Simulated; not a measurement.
Correlation energies from several functionals, in hartree. Species: P [Ne] 3s2 3p3; Hg [Hg]; Be [He] 2s2; Hs2+ [Rn] 5f14 6d5 7s1. Method: non-relativistic Kohn-Sham, r2SCAN, spin-polarised, spherical densities, point nucleus; meta-GGA in the generalised Kohn-Sham scheme; computed with a radial shooting solver on a logarithmic mesh with Libxc functionals. Every spin shell is full or empty, so the densities are truly spherical. Functionals are evaluated on that one density, not self-consistently.

| functional | P | Hg | Be | Hs2+ |
|---|---|---|---|---|
| PW92 | -1.1132 | -8.3229 | -0.22430 | -11.559 |
| VWN5 | -1.1190 | -8.3567 | -0.22504 | -11.605 |
| PZ | -1.1084 | -8.3297 | -0.22402 | -11.569 |
| Chachiyo | -1.0907 | -8.2312 | -0.21911 | -11.443 |
| LYP | -0.56708 | -4.3445 | -0.094765 | -5.8881 |
| PW91 | -0.57740 | -5.2599 | -0.094536 | -7.4784 |
| AM05 | -1.0077 | -7.8417 | -0.19653 | -10.971 |
| OP (B88) | -0.54372 | -4.2559 | -0.099813 | -5.8068 |
| TPSS | -0.53143 | -4.9037 | -0.087199 | -6.9838 |
| revTPSS | -0.54629 | -4.9465 | -0.092748 | -7.0290 |
| SCAN | -0.52287 | -4.9423 | -0.083018 | -7.0440 |
| B95 | -0.60166 | -6.0738 | -0.092969 | -8.7531 |
| Tao-Mo | -0.47971 | -4.7954 | -0.064501 | -6.8700 |

Run times: 4 timed runs behind this took 0.08 to 0.31 s of wall time each, on one thread (processor not recorded).
